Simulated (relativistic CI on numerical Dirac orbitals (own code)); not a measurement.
**One change at a time: Ac LXIII**

Base calculation: Dirac-Coulomb-Breit CI, KLI orbitals optimised for each configuration, QED by a radiative potential, unscaled Slater integrals.

Configurations in the expansion (outside the closed core [Ne]): 3s2 3p6 3d9, 3s2 3p5 3d10, 3s 3p6 3d10, 3s2 3p6 3d8 4s, 3s2 3p6 3d8 4p, 3s2 3p4 3d10 4s, 3s2 3p6 3d8 4d, 3s2 3p5 3d9 4s, 3s2 3p4 3d10 4p, 3s2 3p6 3d8 4f, 3s2 3p4 3d10 4d, 3s2 3p5 3d9 4p, 3s 3p5 3d10 4s, 3s2 3p6 3d7 4s2, 3s 3p5 3d10 4p, 3s2 3p5 3d9 4d. Levels of other configurations are missing.

Variants: (1) QED terms removed. Shifts of the energy above 3s2 3p6 3d9 2D_5/2, in eV, for the lowest level and the first level of each name with at least 55 % of one term (blank where a level changes its place among those of its configuration and J or its character, or is not in the variant):

| Level | Base | Δ(1) |
| --- | --- | --- |
| 3s2 3p6 3d9 2D_5/2 | 0.00 | 0.00 |
| 3s2 3p6 3d9 2D_3/2 | 162.12 | -0.38 |
| 3s2 3p5 3d10 2P°_3/2 | 655.76 | +1.53 |
| 3s2 3p5 3d10 2P°_1/2 | 1439.96 | +1.18 |
| 3s 3p6 3d10 2S_1/2 | 1766.65 | +9.29 |
| 3s2 3p6 3d8 4s 4F_9/2 | 2547.89 | -3.45 |
| 3s2 3p6 3d8 4s 2F_7/2 | 2551.92 | -3.45 |
| 3s2 3p6 3d8 4s 4F_7/2 | 2709.26 | -3.83 |
| 3s2 3p6 3d8 4s 4F_5/2 | 2710.41 | -3.83 |
| 3s2 3p6 3d8 4p 2P°_1/2 | 2721.05 | -0.53 |
| 3s2 3p6 3d8 4s 2G_9/2 | 2727.57 | -3.83 |
| 3s2 3p6 3d8 4s 2G_7/2 | 2728.61 | -3.82 |
| 3s2 3p6 3d8 4s 2P_1/2 | 2731.46 | -3.83 |
| 3s2 3p6 3d8 4p 2H°_9/2 | 2860.82 | -0.91 |
| 3s2 3p6 3d8 4s 4F_3/2 | 2878.24 | -4.21 |
| 3s2 3p6 3d8 4p 4G°_11/2 | 2961.65 | -0.67 |
| 3s2 3p6 3d8 4p 4F°_9/2 | 2965.77 | -0.68 |
| 3s2 3p6 3d8 4p 4G°_9/2 | 3123.17 | -1.05 |
| 3s2 3p6 3d8 4p 4F°_7/2 | 3125.44 | -1.06 |
| 3s2 3p6 3d8 4p 2H°_11/2 | 3139.42 | -1.05 |

At this charge energies of transitions that change n are usually good to better than 1 %, and those within a shell (Δn = 0) to a few per cent.

Ionisation energy from the two ground configurations alone: base 6922.59 eV. The NIST ASD value (theoretical) is 6923 eV.

LS names give the leading component of a level, which can be under half, so a name can repeat, a term be missing and a line seem to break the LS rules.

Timing: of two timed runs behind this, the shorter took 0.53 s of wall time and the longer 0.72 s, on one thread (processor not recorded).
